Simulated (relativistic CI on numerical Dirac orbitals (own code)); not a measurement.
Computed by Dirac-Coulomb-Breit CI, separate exchange-only KLI orbitals for each configuration, a model potential for QED, unscaled Slater integrals (own radial code, finite nucleus).

CI space (outside the closed core [Kr] 4d10): 4f¹⁴5s²5p⁶5d⁹, 4f¹⁴5s²5p⁶5d⁸5f, 4f¹⁴5s²5p⁵5d¹⁰, 4f¹⁴5s²5p⁶5d⁸6s, 4f¹⁴5s²5p⁶5d⁸5g, 4f¹⁴5s²5p⁵5d⁹5f, 4f¹⁴5s5p⁶5d¹⁰, 4f¹⁴5s²5p⁶5d⁸6p, 4f¹⁴5s²5p⁶5d⁷5f6s, 4f¹⁴5s²5p⁵5d⁹5g, 4f¹⁴5s²5p⁶5d⁷6s6p, 4f¹⁴5s5p⁶5d⁹5f, 4f¹⁴5s²5p⁶5d⁸6d, 4f¹⁴5s²5p⁵5d⁹6s, 4f¹⁴5s²5p⁶5d⁷5f5g, 4f¹⁴5s²5p⁶5d⁸7s, 4f¹⁴5s²5p⁶5d⁸6f, 4f¹⁴5s²5p⁶5d⁸7p, 4f¹³5s²5p⁶5d¹⁰, 4f¹⁴5p⁶5d¹⁰5f, 4f¹⁴5p⁶5d¹⁰6p, 4f¹⁴5s²5p⁶5d⁷6s², 4f¹⁴5s²5p⁶5d⁶5f6s², 4f¹⁴5s²5p⁶5d⁶5g6s², 4f¹⁴5s²5p⁵5d⁷5f6s², 4f¹⁴5p⁶5d¹⁰6s, 4f¹⁴5p⁵5d¹⁰5f6s. Double excitations out of closed p, d and f shells are left out; levels of such configurations are missing from the list, as are those of other unlisted configurations, and high levels can miss mixing partners.

At this charge energies of transitions that change n are usually good to better than 1 %, and those within a shell (Δn = 0) to a few per cent.

Outline of the computed level scheme of Sg XXX. Lowest level of each configuration: 4f¹⁴5s²5p⁶5d⁹ ²D5/2 at 0.000 eV; 4f¹⁴5s²5p⁵5d¹⁰ ²P°3/2 at 168.898 eV; 4f¹⁴5s²5p⁶5d⁸5f ⁴D°5/2 at 170.603 eV; 4f¹⁴5s²5p⁶5d⁸6s ⁴F9/2 at 192.679 eV.

Some strong electric-dipole decays among the lowest 45 levels: 4f¹⁴5s²5p⁶5d⁸5f ⁴F°5/2 → 4f¹⁴5s²5p⁶5d⁹ ²D5/2 (2.9e+11 s⁻¹); 4f¹⁴5s²5p⁶5d⁸5f ⁴G°7/2 → 4f¹⁴5s²5p⁶5d⁹ ²D5/2 (2.6e+11 s⁻¹); 4f¹⁴5s²5p⁶5d⁸5f ²D°3/2 → 4f¹⁴5s²5p⁶5d⁹ ²D5/2 (1.7e+11 s⁻¹); 4f¹⁴5s²5p⁶5d⁸5f ²P°3/2 → 4f¹⁴5s²5p⁶5d⁹ ²D5/2 (3.7e+10 s⁻¹); 4f¹⁴5s²5p⁵5d¹⁰ ²P°3/2 → 4f¹⁴5s²5p⁶5d⁹ ²D5/2 (1.1e+10 s⁻¹); 4f¹⁴5s²5p⁶5d⁸5f ⁴H°7/2 → 4f¹⁴5s²5p⁶5d⁹ ²D5/2 (5.4e+09 s⁻¹).

LS names give the leading component of a level, which can be under half, so a name can repeat, a term be missing and a line seem to break the LS rules.

The calculation behind this took 11 s (wall time) on one thread of Arm Neoverse V2. The host was shared with other jobs, which can slow a run.
